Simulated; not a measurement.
Lu L, configuration [Ar] 3d4.

All-electron calculation, Dirac Kohn-Sham, PBE, spin-unpolarised, spherical densities, finite nucleus; open shells fill j = l - 1/2 first; Fermi nuclear charge, rms radius 5.37 fm. Program: a radial shooting solver on a logarithmic mesh with Libxc functionals.

Energy parts (eV):
part                      energy
total                 -339660.87
kinetic                384291.60
electron-nucleus      -769251.15
Hartree                 50513.47
exchange-correlation    -5214.79

Orbitals (lengths in bohr, moments of r in powers of bohr; r(max) is where P^2 peaks):
orbital  occ.  eigenvalue (eV)      <r>   r(max)  <1/r>  small-component weight
1s1/2       2        -66195.04  0.01932  0.01213  82.19                7.11e-02
2s1/2       2        -13723.01  0.08078  0.06932  20.00                1.62e-02
2p1/2       2        -13258.26  0.06700  0.05179  19.95                1.62e-02
2p3/2       4        -12128.59  0.07447  0.05825  17.05                1.48e-02
3s1/2       2        -5088.230   0.2017   0.1901  7.753                5.86e-03
3p1/2       2        -4900.426   0.1907   0.1776  7.675                5.80e-03
3p3/2       4        -4627.121   0.2026   0.1897  6.918                5.43e-03
3d3/2       4        -4339.553   0.1753   0.1470  6.794                5.26e-03
3d5/2       0        -4276.761   0.1790   0.1504  6.612                5.16e-03

The highest occupied level is 3d3/2 at -4339.6 eV. For comparison, the ionisation energy in NIST's Atomic Spectra Database is 4403 eV (theoretical). In exact Kohn-Sham theory the highest level is minus the ionisation energy, but local and semilocal functionals leave it too shallow, through self-interaction and a potential that decays too fast; potentials with the right tail come closer. The electron density at the nucleus is 1.108e+06 e/bohr^3.

Beside tabulated values, note that spin-unpolarised runs miss the spin-polarisation part of the exchange energy of open shells.

The calculation behind this took 0.07 s on one thread (processor not recorded).
